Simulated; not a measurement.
Species: the lawrencium ion Lr24+. Configuration: [Xe] 4f14 5d10 5f1 (the NIST ground configuration).

All-electron calculation, scalar-relativistic Kohn-Sham, exchange-only LDA, spin-polarised, spherical densities, point nucleus; open shells are filled with parallel spins first (spin-orbit coupling, left out, can overturn this in heavy ions). Program: a radial shooting solver on a logarithmic mesh with Libxc functionals.

Energy parts (eV):
part                   energy
total             -1015423.32
kinetic            1273466.31
electron-nucleus  -2596107.46
Hartree             321645.90
exchange            -14428.07

Orbitals (lengths in bohr, moments of r in powers of bohr; r(max) is where P^2 peaks):
| orbital | occ. | eigenvalue (eV) | <r^2> | r(max) |
|---|---|---|---|---|
| 1s up | 1 | -154836.7 | 0.0001857 | 0.006458 |
| 1s down | 1 | -154836.7 | 0.0001857 | 0.006458 |
| 2s up | 1 | -30778.41 | 0.002735 | 0.04004 |
| 2s down | 1 | -30778.40 | 0.002735 | 0.04004 |
| 2p up | 3 | -24421.42 | 0.002642 | 0.03567 |
| 2p down | 3 | -24421.40 | 0.002642 | 0.03567 |
| 3s up | 1 | -8483.421 | 0.01761 | 0.1145 |
| 3s down | 1 | -8483.112 | 0.01761 | 0.1145 |
| 3p up | 3 | -6765.119 | 0.02000 | 0.1206 |
| 3p down | 3 | -6764.790 | 0.02000 | 0.1206 |
| 3d up | 5 | -5548.618 | 0.01685 | 0.09921 |
| 3d down | 5 | -5548.347 | 0.01685 | 0.09920 |
| 4s up | 1 | -2724.186 | 0.07918 | 0.2536 |
| 4s down | 1 | -2723.964 | 0.07918 | 0.2536 |
| 4p up | 3 | -2164.738 | 0.09607 | 0.2773 |
| 4p down | 3 | -2164.523 | 0.09606 | 0.2773 |
| 4d up | 5 | -1700.548 | 0.1033 | 0.2795 |
| 4d down | 5 | -1700.306 | 0.1032 | 0.2795 |
| 4f up | 7 | -1242.460 | 0.09526 | 0.2369 |
| 4f down | 7 | -1242.131 | 0.09523 | 0.2370 |
| 5s up | 1 | -1066.849 | 0.3047 | 0.5080 |
| 5s down | 1 | -1065.861 | 0.3044 | 0.5078 |
| 5p up | 3 | -876.7492 | 0.3838 | 0.5683 |
| 5p down | 3 | -875.5641 | 0.3835 | 0.5680 |
| 5d up | 5 | -703.7185 | 0.4675 | 0.6192 |
| 5d down | 5 | -702.4141 | 0.4670 | 0.6188 |
| 5f up | 1 | -534.3764 | 0.5807 | 0.6716 |
| 5f down | 0 | -532.9921 | 0.5802 | 0.6712 |

The highest occupied level is 5f up at -534.38 eV. Spin moment in Bohr magnetons: 1.

Run time: the calculation behind this needed 0.34 s of wall time on one thread (processor not recorded).
